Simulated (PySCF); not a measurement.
Match the calculated data to a structure.

All candidates are C6H6N2.

| technique | computed result |
| --- | --- |
| Dipole | 2.84 D [PBE0/def2-SVPD] |
| UV, strongest line | among the 6 lowest singlet transitions: S2 at 4.94 eV (251 nm, f = 0.387) [TDDFT PBE0/def2-SVPD] |
| Polarisability | 94.3 au [PBE0/def2-SVPD] |
| UV, first state | lowest singlet excitation: 3.81 eV (325 nm, f = 0.064) [TDDFT PBE0/def2-SVPD] |
| Rotational structure | rotational constants A, B, C: 3.481, 1.485, 1.082 GHz [PBE0-D3(BJ)/def2-SVP] |

Electronic properties: PySCF, gas phase, density fitting. Levels stand in brackets. One conformer (not necessarily the lowest) at the PBE0-D3(BJ)/def2-SVP geometry, without solvent, vibrations or thermal averaging.

Question: Which candidate is it?
A. `C=C/C=N\C(=C)C#N`
B. `N#CC/C=C/CC#N`
C. `C=Nc1ccccn1`
D. `C#C[C@](C)(C#N)N=C`

Answer: A. It is `C=C/C=N\C(=C)C#N`. Numbering: `[CH2:1]=[CH:2]/[CH:3]=[N:4]\[C:5](=[CH2:6])[C:7]#[N:8]`. Its formula, C6H6N2, gives 5 degrees of unsaturation: 0 rings and 5 π bonds in the structure found. The optimised geometry has point group C1 and is an asymmetric top.

The others, at the same levels:
- `N#CC/C=C/CC#N` fails: its computed lowest singlet excitation is 7.08 eV (175 nm, f = 0.399) (against 3.81 eV), static isotropic polarisability is 79.4 au (against 94.3 au) and rotational constant A is 10.344 GHz (against 3.481 GHz).
- `C#C[C@](C)(C#N)N=C` fails: its computed lowest singlet excitation is 5.14 eV (241 nm, f = 0.001) (against 3.81 eV), static isotropic polarisability is 80.0 au (against 94.3 au) and rotational constant A is 2.459 GHz (against 3.481 GHz).
- `C=Nc1ccccn1` fails: its computed lowest singlet excitation is 4.19 eV (296 nm, f = 0.016) (against 3.81 eV), static isotropic polarisability is 86.0 au (against 94.3 au) and rotational constant A is 5.418 GHz (against 3.481 GHz).

Each candidate is one conformer, not necessarily the lowest. Dipoles, sizes and rotational constants follow the conformer. The torsions of the flexible species, by atom-mapped SMILES:
- `[CH2:1]=[CH:2]/[CH:3]=[N:4]\[C:5](=[CH2:6])[C:7]#[N:8]`: C1–C2–C3–N4 -179°, C3–N4–C5–C6 153°
- `[N:1]#[C:2][CH2:3]/[CH:4]=[CH:5]/[CH2:6][C:7]#[N:8]`: C2–C3–C4–C5 -119°, C4–C5–C6–C7 120°
- `[CH:1]#[C:2][C@:3]([CH3:4])([C:5]#[N:6])[N:7]=[CH2:8]`: C2–C3–N7–C8 119°
- `[CH2:1]=[N:2][c:3]1[cH:4][cH:5][cH:6][cH:7][n:8]1`: C1–N2–C3–C4 -168°

Wall time of the runs with 14 atoms in the input: PBE0-D3(BJ)/def2-SVP geometry optimisation (4 runs), 47 s to 1.8 min each; TDDFT PBE0/def2-SVPD (4 runs), 35 s to 7.6 min each. They ran on one thread (processor not recorded). Each time covers all that its run computed.
